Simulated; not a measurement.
Two isomers of C2H9BOSi: A = `CBC[SiH2]O`, B = `B[SiH](C)CO`.

Calculated with an electronic-structure code (gas phase, PBE0-D4/def2-TZVP geometries, no zero-point term in ΔE). CCSD(T)/CBS is the MP2 limit (def2-TZVPP, def2-QZVPP) plus CCSD(T) − MP2 in def2-TZVPP, frozen cores. Functionals use def2-TZVPP. B3LYP here is the variant with VWN-RPA as its local correlation; programs differ in this. Each species was taken in one conformer, which may not be the lowest.

Which isomer does CCSD(T)/CBS put lower? Give the gap. (Estimate.)

The program gave: A, by 62.9 kcal/mol.

Give E(B) − E(A) in kcal/mol with ωB97M-V, B3LYP-D4, CCSD(T)/def2-SVP, LDA (SPW92), MP2/def2-TZVPP, B2PLYP, BLYP-D4. (Best estimate.)

The calculation gave: ωB97M-V 63.3, B3LYP-D4 61.6, CCSD(T)/def2-SVP 58.7, LDA (SPW92) 61.8, MP2/def2-TZVPP 65.9, B2PLYP 63.5, BLYP-D4 59.8. None reverses the order clearly.

Does the order hold for the free energy at 298.15 K (harmonic terms from PBE0-D4)? (Best estimate.)

The calculation gave: Yes: G(B) − G(A) = +63.8 kcal/mol, for one conformer each. Modes under 60 cm⁻¹, often nearly free rotors, make the harmonic entropy too high.

Largest T1 diagnostic: 0.011.

From r2SCAN to r2SCAN0 (25 % exact exchange), in def2-TZVPP and without D4, E(B) − E(A) moves by +1.0 kcal/mol. At CCSD(T), def2-SVP lies −4.2 kcal/mol from the extrapolated value and def2-TZVPP −0.7 kcal/mol.

Wall times of runs on species here (14 atoms): BLYP-D4/def2-TZVPP single point (2 runs), 2 to 3.3 s each; CCSD(T)/def2-SVP single point (2 runs), 5.5 to 8.5 s each; MP2/def2-QZVPP single point (2 runs), 21 to 33 s each; CCSD(T)/def2-TZVPP single point (2 runs), 2.8 to 3.8 min each. They ran on 4 threads of AMD EPYC 9B14 or virtual AMD Turin. The hosts were shared, so the times are rough. The program was a development build.
